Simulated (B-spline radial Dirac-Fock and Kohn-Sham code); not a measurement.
# Hs³⁺: non-radiative channels of the N6 vacancy

System: Hs³⁺ in the configuration 1s2 2s2 2p6 3s2 3p6 3d10 4s2 4p6 4d10 4f14 5s2 5p6 5d10 5f14 6s2 6p6 6d4 7s1 (predicted ground configuration).

Level of theory: one-electron (LDA, Dirac) transition rates at Dirac-Fock energies; an atomic code on a B-spline grid. Kinetic energies are configuration averages from the vacuum level; the two-hole energies are estimated from single-hole states.

```
transition  kinetic energy (eV)  width (meV)  share (%)
   N6-O3O3                 4.86         4.16        0.3
   N6-O2O5                17.52         44.6        3.4
   N6-O1O6                94.07          101        7.8
   N6-O1O7                98.71         26.9        2.1
   N6-O2P1                    –         7.27        0.6
   N6-O3O4                156.7         36.3        2.8
   N6-O3O5                182.5         22.5        1.7
   N6-O2O6                197.7         92.1        7.1
   N6-O2O7                201.5         18.4        1.4
   N6-O2P3                208.3         6.16        0.5
   N6-O4O5                332.1         12.1        0.9
   N6-O3O6                359.6          136       10.4
   N6-O3O7                364.7         7.45        0.6
   N6-O4O6                513.0          122        9.4
   N6-O4O7                515.5         9.77        0.8
   N6-O5O6                535.1          185       14.3
   N6-O5O7                541.0         4.13        0.3
   N6-O6P1                    –         18.2        1.4
   N6-O6P2                689.5         17.6        1.4
   N6-O6O6                714.1          130       10.0
   N6-O6O7                718.1          213       16.4
   N6-O6P3                723.0         23.0        1.8
   N6-O6P4                765.8         5.73        0.4
   N6-O6P5                768.0         8.41        0.6
```

A dash stands for an energy that rests on an unreliable hole state.

The listed channels hold 96 % of the non-radiative rate. Summed by principal shells, of 1.30 eV in all: NOO 90.4 %, NOP 9.3 %.

Values without a named source are computed, but for edge energies of neutral atoms, which are taken from tables.
